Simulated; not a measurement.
The dubnium ion Db2.75+, 102.25 electrons, occupied as [Rn] 5f14 6d(up 1.25, down 0) 7s1 (fractional occupations, a model configuration). Calculated with a radial shooting solver on a logarithmic mesh with Libxc functionals: scalar-relativistic Kohn-Sham, PBE, spin-polarised, spherical densities, point nucleus; open shells are filled with parallel spins first (spin-orbit coupling, left out, can overturn this in heavy ions). Some entries of the table are withheld. Estimate them.

orbital  occ.  eigenvalue (eV)  <r^2> (bohr^2)  r(max) (bohr)
1s up       1        -162403.3       0.0001741       0.006166
1s down     1        -162403.3       0.0001741       0.006166
2s up       1        -32073.38        0.002557        0.03864
2s down     1        -32073.34        0.002557        0.03864
2p up       3        -25025.13        0.002515        0.03476
2p down     3        -25025.10        0.002515        0.03476
3s up       1        -8446.621         0.01651         0.1108
3s down     1        -8446.609         0.01651         0.1108
3p up       3        -6549.032         0.01901         0.1176
3p down     3        -6549.020         0.01901         0.1176
3d up       5        -5258.681         0.01607        0.09690
3d down     5        -5258.658         0.01607        0.09690
4s up       1        -2335.375         0.07432         0.2457
4s down     1        -2335.343         0.07432         0.2457
4p up       3        -1720.753         0.09125         0.2703
4p down     3        -1720.722         0.09125         0.2703
4d up       5        -1228.929         0.09843         0.2728
4d down     5        -1228.892         0.09842         0.2728
4f up       7        -747.9896         0.09106         0.2316
4f down     7        -747.9561         0.09106         0.2316
5s up       1        -579.8696          0.2957         0.4951
5s down     1        -579.8033          0.2957         0.4951
5p up       3        -380.1446          0.3900         0.5605
5p down     3        -380.0869          0.3900         0.5605
5d up       5        -207.4091          0.5166         0.6210
5d down     5        -207.3428          0.5163         0.6210
6s up       1        -110.7580           1.366          1.019
6s down     1        -110.3576           1.356          1.018
6p up       3         -63.0368           2.197            (1)
6p down     3         -62.1590           2.163            (2)
5f up       7         -49.7260          0.9586         0.7219
5f down     7         -49.4944          0.9458         0.7215
7s up       1         -27.9891           7.643          2.392
6d up    1.25         -26.7637           4.848          1.727
7s down     0         -26.1521           7.610          2.393
6d down     0         -25.1633           4.747          1.701

Answer. 
(1) 6p up r(max) (bohr): 1.248
(2) 6p down r(max) (bohr): 1.243

The calculation behind this took 0.44 s on one thread (processor not recorded).
